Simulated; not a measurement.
The numbers below are computed, except where a source is named.
The rubidium ion Rb2+, 35 electrons, occupied as [Ar] 3d10 4s1 4p5 4d1 (not the ground configuration).

Code: a radial shooting solver on a logarithmic mesh with Libxc functionals. Model: Dirac Kohn-Sham, RPBE, spin-unpolarised, spherical densities, finite nucleus; open shells fill j = l - 1/2 first; Fermi nuclear charge, rms radius 4.2036 fm.

Energy parts (eV):
total: -81065.870
kinetic: 83374.455
electron-nucleus: -194896.023
Hartree: 33184.125
exchange-correlation: -2728.427

Orbitals (lengths in bohr, moments of r in powers of bohr; r(90%) holds 90 % of the orbital's charge):
\begin{tabular}{lrrrrr}
orbital & occ. & eigenvalue (eV) & r(90%) & <1/r> & <r^4> \\ \hline
1s1/2 & 2 & -15055.15 & 0.0721 & 37.88 & 0.00001234 \\
2s1/2 & 2 & -2032.877 & 0.275 & 8.504 & 0.002396 \\
2p1/2 & 2 & -1845.874 & 0.249 & 8.473 & 0.001632 \\
2p3/2 & 4 & -1785.088 & 0.255 & 8.161 & 0.001781 \\
3s1/2 & 2 & -323.2779 & 0.757 & 2.825 & 0.1405 \\
3p1/2 & 2 & -256.2683 & 0.778 & 2.713 & 0.1558 \\
3p3/2 & 4 & -247.1286 & 0.793 & 2.638 & 0.1684 \\
3d3/2 & 4 & -129.9841 & 0.848 & 2.406 & 0.2284 \\
3d5/2 & 6 & -128.4284 & 0.854 & 2.387 & 0.2346 \\
4s1/2 & 1 & -53.6388 & 2.05 & 0.9555 & 7.602 \\
4p1/2 & 2 & -37.3234 & 2.35 & 0.8380 & 13.01 \\
4p3/2 & 3 & -36.2902 & 2.39 & 0.8202 & 13.98 \\
4d3/2 & 1 & -14.5336 & 3.80 & 0.5392 & 86.47 \\
4d5/2 & 0 & -14.4515 & 3.82 & 0.5360 & 88.28 \\
5s1/2 & 0 & -14.1846 & 5.16 & 0.3594 & 302.7 \\
5p1/2 & 0 & -10.7068 & 6.04 & 0.3040 & 573.1 \\
5p3/2 & 0 & -10.5552 & 6.11 & 0.2999 & 600.5 \\
\end{tabular}

The highest occupied level is 4d3/2 at -14.534 eV. Summed over all electrons, <r^2> = 29.88 bohr^2, which gives a Langevin (diamagnetic) susceptibility term of -23.7 x 10^-6 cm^3/mol. The electron density at the nucleus is 5.493e+04 e/bohr^3.

Time and hardware: the run behind this needed 0.18 s of wall time on one thread (processor not recorded).
